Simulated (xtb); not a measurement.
C$_{2}$H$_{5}$ (SMILES [CH2-]C), charge -1, singlet, geometry from GFN2-xTB.

xtb was given this input:
```
$ xtb mol.xyz --gfn 2 --chrg -1 --gbsa toluene --json

# file mol.xyz
7

C     -0.01030605     0.12039198     0.84239216
C      0.00777321     0.03042594    -0.68103923
H     -0.90060325    -0.50218287     1.18466735
H      0.87721669    -0.49440679     1.20530634
H      0.01788960    -0.99414568    -1.16642992
H     -0.87309007     0.53904978    -1.10608662
H      0.89378407     0.54677798    -1.08557470
```

Problem. What does this run give for the total energy, partial charges in atom order, HOMO-LUMO gap?

Solution. 
The total energy is -6.983453 Ha, the partial charges in atom order is C1 -0.32, C2 -0.03, H3 -0.21, H4 -0.21, H5 -0.11, H6 -0.06, H7 -0.06 and the HOMO-LUMO gap is 9.75 eV.
